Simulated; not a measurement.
## Worked example: the barrier

An elementary step of CH9BO2, singlet (CH₅B ([BH2][CH3]) + H₂O + H₂O → BH₃O ([BH2][OH]) + CH₄ + H₂O; bonds formed: C2–H7, H5–O8; dative contacts that become bonds: B1–O6; bonds broken: B1–C2, H5–O6, H7–O8). “Start” is the structure reached by relaxing down from the saddle towards the reactants; PBE0-D4/def2-TZVP structures. The saddle:

```
13
angstrom
B -0.7425 -0.7131 0.1733
C 0.2587 0.3307 1.2068
H -0.1485 -1.7584 0.0005
H -1.7315 -0.8202 0.8583
H 0.2861 0.2194 -1.5390
O -1.0575 -0.0181 -1.1293
H 0.8092 0.2050 -0.0401
O 1.2814 0.3553 -1.2226
H -0.2887 1.2582 1.3705
H 1.3328 0.5767 1.2822
H 0.1279 -0.3446 2.0517
H -1.6438 -0.5688 -1.6504
H 1.5163 1.2779 -1.3618
```

Computed with an electronic-structure code (basis: def2-TZVPP and def2-QZVPP); correlated methods freeze the cores.

Energies in eV:

| quantity | saddle | start |
| --- | --- | --- |
| Hartree–Fock, triple zeta (X = 3) | -5919.26404 | -5921.35792 |
| Hartree–Fock, quadruple zeta (X = 4) | -5919.55276 | -5921.64407 |
| MP2 correlation, X = 3 | -23.47172 | -22.74562 |
| MP2 correlation, X = 4 | -25.11148 | -24.38256 |
| CCSD(T) correlation, X = 3 | -25.21848 | -24.59420 |

Problem. Work out the barrier at the basis limit: extrapolate Hartree–Fock as E(X) = E∞ + A exp(−7.88 √X) and the MP2 correlation as E(X) = E∞ + B X^−2.97 (the exponents that Neese and Valeev fitted for def2-TZVPP and QZVPP), then add CCSD(T) − MP2 in triple zeta.

Solution. Each step is linear, so take the differences first (saddle − start): Hartree–Fock 2.09388 (X = 3) and 2.09131 (X = 4); MP2 correlation -0.72610 and -0.72892; CCSD(T) correlation -0.62428.
Two points give E∞ = E(4) + w [E(4) − E(3)], with w = 1/(exp(7.88 (2 − √3)) − 1) = 0.1377 for Hartree–Fock and w = 1/((4/3)^2.97 − 1) = 0.7407 for the correlation.
Hartree–Fock: 2.09131 + 0.1377 × (-0.00257) = 2.0910 eV.
MP2 correlation: -0.72892 + 0.7407 × (-0.00282) = -0.7310 eV.
CCSD(T) − MP2: -0.62428 − (-0.72610) = 0.1018 eV.
Sum: 2.0910 + (-0.7310) + 0.1018 = 1.4618 eV, or 33.71 kcal/mol. Plain CCSD(T) in triple zeta gives 1.4696 eV, so the larger basis shifts the result by -0.0078 eV.

T1 diagnostic: at most 0.011.

The step is the kind of ligand exchange by which a precursor binds to a hydroxyl group, or is hydrolysed, in atomic layer deposition of oxides.

Labels in which every atom is bracketed show which atoms are joined, not bond orders.

For scale, one of the runs: CCSD(T)/def2-TZVPP, 250 basis functions (an equivalent command: `dft run in.yaml --threads 4`). Time: 35 s of wall clock on 4 CPU threads; the host was shared. Peak host memory: 6.1 GiB.
